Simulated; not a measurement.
The numbers below are computed, except where a source is named.
Species: Ts. Configuration: [Rn] 5f14 6d10 7s2 7p5 (a chosen configuration; the ground configuration is not known). Code: a radial shooting solver on a logarithmic mesh with Libxc functionals. Model: Dirac Kohn-Sham, PBEsol, spin-unpolarised, spherical densities, finite nucleus; open shells fill j = l - 1/2 first; Fermi nuclear charge, rms radius 6.13 fm (estimated from 0.836 A^(1/3) + 0.57 fm).

Normalised radial functions P(r) = r R(r) (large component), r in bohr:

```
   r/bohr * 5f7/2, o 7s1/2, + 7p3/2 (the largest magnitude, 1.29, reaches the edge; | marks zero, & curves that meet)
 0.002129                             & o
 0.003468                             & o
 0.005604                             &o
 0.009057                             &+
  0.01464                           o *+
  0.02365                          o  * +
  0.03823                            o|&
  0.06178                            +|  o *
   0.1006                           + |o          *
   0.1626                        o    | +              *
   0.2628                             |+ o*
   0.4248      *                  +   |  o
   0.6865  *                o         |   +
    1.109                   *         |   +  o
    1.793                    +       *|                 o
    2.921                +            *       o
     4.72                      +      *o
    7.628                           + &
```

5f7/2: eigenvalue -132.65 eV, 1 radial node at r = 0.283 bohr, <r> = 0.635 bohr, 90 % of the charge inside 0.945 bohr. 7s1/2: eigenvalue -23.528 eV, 6 radial nodes at r = 0.00901, 0.0408, 0.107, 0.231, 0.464, 0.966 bohr, <r> = 1.89 bohr, 90 % of the charge inside 2.71 bohr. 7p3/2: eigenvalue -4.583 eV, 5 radial nodes at r = 0.0458, 0.127, 0.279, 0.576, 1.29 bohr, <r> = 3.17 bohr, 90 % of the charge inside 4.76 bohr.

Time and hardware: the calculation behind this took 0.32 s of wall time on one thread of Intel Xeon Platinum 8259CL. The host was shared, so the time is rough.
